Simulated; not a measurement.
Values are calculated unless marked as measured or tabulated.
Mc0.8+, configuration [Rn] 5f14 6d10 7s1.2 7p3 (fractional occupations, a model configuration).

Code: a radial shooting solver on a logarithmic mesh with Libxc functionals. Model: Dirac Kohn-Sham, PBEsol, spin-unpolarised, spherical densities, point nucleus; open shells fill j = l - 1/2 first.

Energy parts (hartree):
total: -51210.7748
kinetic: 78296.9166
electron-nucleus: -146741.6878
Hartree: 17969.9267
exchange-correlation: -735.9303

Orbitals (lengths in bohr, moments of r in powers of bohr; r(90%) holds 90 % of the orbital's charge):
| orbital | occ. | eigenvalue (hartree) | r(90%) |
|---|---|---|---|
| 1s1/2 | 2 | -7649.036 | 0.0177 |
| 2s1/2 | 2 | -1576.907 | 0.0615 |
| 2p1/2 | 2 | -1526.937 | 0.0517 |
| 2p3/2 | 4 | -1058.287 | 0.0706 |
| 3s1/2 | 2 | -425.0170 | 0.151 |
| 3p1/2 | 2 | -403.3116 | 0.144 |
| 3p3/2 | 4 | -289.3062 | 0.178 |
| 3d3/2 | 4 | -260.0049 | 0.157 |
| 3d5/2 | 6 | -241.4373 | 0.166 |
| 4s1/2 | 2 | -123.3134 | 0.312 |
| 4p1/2 | 2 | -113.1525 | 0.310 |
| 4p3/2 | 4 | -80.36976 | 0.373 |
| 4d3/2 | 4 | -66.03291 | 0.368 |
| 4d5/2 | 6 | -60.96294 | 0.384 |
| 4f5/2 | 6 | -42.18299 | 0.365 |
| 4f7/2 | 8 | -40.67803 | 0.372 |
| 5s1/2 | 2 | -33.17692 | 0.602 |
| 5p1/2 | 2 | -28.68653 | 0.616 |
| 5p3/2 | 4 | -19.10194 | 0.739 |
| 5d3/2 | 4 | -12.99511 | 0.790 |
| 5d5/2 | 6 | -11.68150 | 0.826 |
| 5f5/2 | 6 | -4.41375 | 0.973 |
| 5f7/2 | 8 | -4.12242 | 0.996 |
| 6s1/2 | 2 | -6.73204 | 1.21 |
| 6p1/2 | 2 | -5.07862 | 1.29 |
| 6p3/2 | 4 | -2.94071 | 1.61 |
| 6d3/2 | 4 | -1.10766 | 2.08 |
| 6d5/2 | 6 | -0.92527 | 2.24 |
| 7s1/2 | 1.2 | -0.89136 | 2.91 |
| 7p1/2 | 2 | -0.51627 | 3.54 |
| 7p3/2 | 1 | -0.29501 | 4.84 |

The highest occupied level is 7p3/2 at -8.028 eV. The density falls to 0.001 e/bohr^3 at r = 4.45 bohr.

Run on one thread of a shared host, so times are rough (Intel(R) Xeon(R) Platinum 8259CL CPU @ 2.50GHz): 0.48 s of CPU time, 0.48 s wall, 15 iterations on 2703 mesh points.
